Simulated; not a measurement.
(Cl2In-mu-NHMe)3 (C3H12Cl6In3N3). Charge 0, multiplicity 3. Geometry PBE-D4/def2-SVP, that of the neutral singlet; atoms count from 1.

```csv
atom,x (Å),y (Å),z (Å)
In1,0.559,-0.450,1.876
Cl2,1.003,-2.671,1.137
Cl3,0.732,0.180,4.158
N4,-1.539,-0.129,1.260
C5,-2.386,-1.288,1.650
In6,-1.771,0.492,-0.850
Cl7,-3.750,-0.523,-1.681
Cl8,-1.502,2.850,-0.643
N9,-0.097,-0.248,-2.078
C10,-0.159,-1.714,-2.327
In11,1.899,0.505,-1.462
Cl12,3.490,-1.213,-1.835
Cl13,2.174,2.588,-2.559
N14,1.898,0.874,0.727
C15,1.780,2.307,1.113
H16,-1.857,0.708,1.775
H17,-2.434,-1.387,2.755
H18,-1.942,-2.219,1.245
H19,-3.415,-1.191,1.248
H20,-0.237,0.246,-2.976
H21,0.626,-2.028,-3.045
H22,-1.155,-2.006,-2.720
H23,0.023,-2.257,-1.379
H24,2.837,0.535,0.994
H25,0.785,2.689,0.814
H26,2.542,2.922,0.594
H27,1.895,2.429,2.210
```

In the def2 sets In takes a core potential; there is no spin–orbit coupling. Single mean-field runs in def2-TZVP are fitted with def2-universal-jkfit. At PBE0-D4/def2-TZVP a singlet of charge 0 lies 4.88 eV below the triplet at the same geometry.

Q: Estimate the Mulliken populations from the PBE0/def2-TZVP orbitals of the program.

A: 
```
atom  charge (e)  spin (α − β)
 In1        0.67          0.32
 Cl2       -0.33          0.16
 Cl3       -0.35          0.15
  N4       -0.56          0.02
  C5       -0.33          0.01
 In6        0.86          0.08
 Cl7       -0.40          0.01
 Cl8       -0.40          0.01
  N9       -0.57          0.00
 C10       -0.31          0.00
In11        0.73          0.28
Cl12       -0.30          0.22
Cl13       -0.35          0.12
 N14       -0.33          0.45
 C15       -0.33          0.02
 H16        0.26          0.01
 H17        0.16          0.00
 H18        0.16          0.00
 H19        0.17          0.00
 H20        0.26          0.01
 H21        0.15          0.00
 H22        0.17          0.00
 H23        0.15          0.01
 H24        0.26          0.03
 H25        0.17          0.00
 H26        0.19          0.04
 H27        0.20          0.04
```
Mulliken values depend strongly on the basis.

Q: Where does the spin sit?

A: Summed by element: In 0.68, Cl 0.68, N 0.46, C 0.04, H 0.14, of 2 unpaired in all. Largest on single atoms: N14 0.45, In1 0.32, In11 0.28.

Q: And the Mayer bond orders between heavy atoms (over 0.3)?

A: In1–Cl2 0.82 (2.38 Å); In1–Cl3 0.87 (2.37 Å); In1–N4 0.52 (2.21 Å); N4–C5 0.97 (1.49 Å); N4–In6 0.54 (2.21 Å); In6–Cl7 0.92 (2.37 Å); In6–Cl8 0.90 (2.38 Å); In6–N9 0.55 (2.20 Å); N9–C10 0.96 (1.49 Å); N9–In11 0.50 (2.22 Å); In11–Cl12 0.84 (2.37 Å); In11–Cl13 0.87 (2.37 Å); N14–C15 0.99 (1.49 Å).
